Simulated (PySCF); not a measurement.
Molfile (atoms numbered from 1):
```
C3H6BrFSi
     RDKit          3D

 12 11  0  0  0  0  0  0  0  0999 V2000
    1.9944   -0.1801   -0.5335 C   0  0  0  0  0  0  0  0  0  0  0  0
    0.9903    0.5180    0.0020 C   0  0  0  0  0  0  0  0  0  0  0  0
   -0.1089   -0.0573    0.8368 C   0  0  0  0  0  0  0  0  0  0  0  0
   -1.6849   -0.2357   -0.1479 Si  0  0  1  0  0  4  0  0  0  0  0  0
   -2.8509   -0.8335    0.8088 F   0  0  0  0  0  0  0  0  0  0  0  0
   -2.3470    1.7586   -0.8522 Br  0  0  0  0  0  0  0  0  0  0  0  0
    2.7481    0.3020   -1.1607 H   0  0  0  0  0  0  0  0  0  0  0  0
    2.1048   -1.2555   -0.3588 H   0  0  0  0  0  0  0  0  0  0  0  0
    0.9215    1.5924   -0.2068 H   0  0  0  0  0  0  0  0  0  0  0  0
   -0.3317    0.5746    1.7134 H   0  0  0  0  0  0  0  0  0  0  0  0
    0.1537   -1.0626    1.2094 H   0  0  0  0  0  0  0  0  0  0  0  0
   -1.5543   -1.1361   -1.3186 H   0  0  0  0  0  0  0  0  0  0  0  0
  1  2  2  0
  2  3  1  0
  3  4  1  0
  4  5  1  0
  4  6  1  0
  1  7  1  0
  1  8  1  0
  2  9  1  0
  3 10  1  0
  3 11  1  0
  4 12  1  6
M  END
```

Geometry: PBE0-D3(BJ)/def2-SVP; GIAO shifts from PySCF 2.14, gas phase, non-relativistic, averaged over equivalent atoms.

At PBE0/pcSseg-0 (86 basis functions, 6.6 s wall time on 1 thread of an Arm Neoverse V2, shared host):
```
atoms  δ (ppm)
   C2    138.1
   C1    134.6
   C3     27.9
  Si4     44.9
   F5   -181.7
  Br6   -117.6
  H12     6.16
   H9     5.69
   H7     5.64
   H8     5.62
  H10     1.94
  H11     1.88
```

δ = σ(ref) − σ, references computed at the same level: $^{13}$C (σref 193.52) and $^{29}$Si (σref 348.52) and $^{1}$H (σref 32.83) against TMS; CFCl3 for $^{19}$F (σref 178.37); $^{79}$Br (σref 2558.87) against HBr.

Task: Predict the values at B3LYP/pcSseg-1 on the same geometry.

Result: 
```json
{"atoms": "C2", "δ at B3LYP/pcSseg-1": "138.0", "change": "-0.1"}
{"atoms": "C1", "δ at B3LYP/pcSseg-1": "125.3", "change": "-9.3"}
{"atoms": "C3", "δ at B3LYP/pcSseg-1": "30.3", "change": "+2.4"}
{"atoms": "Si4", "δ at B3LYP/pcSseg-1": "22.2", "change": "-22.7"}
{"atoms": "F5", "δ at B3LYP/pcSseg-1": "-147.4", "change": "+34.3"}
{"atoms": "Br6", "δ at B3LYP/pcSseg-1": "19.5", "change": "+137.1"}
{"atoms": "H12", "δ at B3LYP/pcSseg-1": "5.39", "change": "-0.77"}
{"atoms": "H9", "δ at B3LYP/pcSseg-1": "5.81", "change": "+0.12"}
{"atoms": "H7", "δ at B3LYP/pcSseg-1": "5.29", "change": "-0.35"}
{"atoms": "H8", "δ at B3LYP/pcSseg-1": "5.27", "change": "-0.35"}
{"atoms": "H10", "δ at B3LYP/pcSseg-1": "2.05", "change": "+0.11"}
{"atoms": "H11", "δ at B3LYP/pcSseg-1": "1.95", "change": "+0.07"}
```

Scale: $^{13}$C (σref 179.24), $^{29}$Si (σref 337.86), $^{1}$H (σref 31.38) vs TMS; $^{19}$F (σref 171.94) vs CFCl3; $^{79}$Br (σref 2544.71) vs HBr (reference shieldings calculated alike).

The largest change is at Br6 (bromine bonded to Si). Cost: 163 basis functions, 28 s wall time on 1 thread of an Arm Neoverse V1, shared host. The order of the carbon signals is the same at both levels.

Relativistic effects, spin–orbit coupling among them, are left out; they matter for Br and for the light atoms bonded to it. Unscaled 19F shifts against computed CFCl3 carry errors that often reach 10 to 50 ppm.
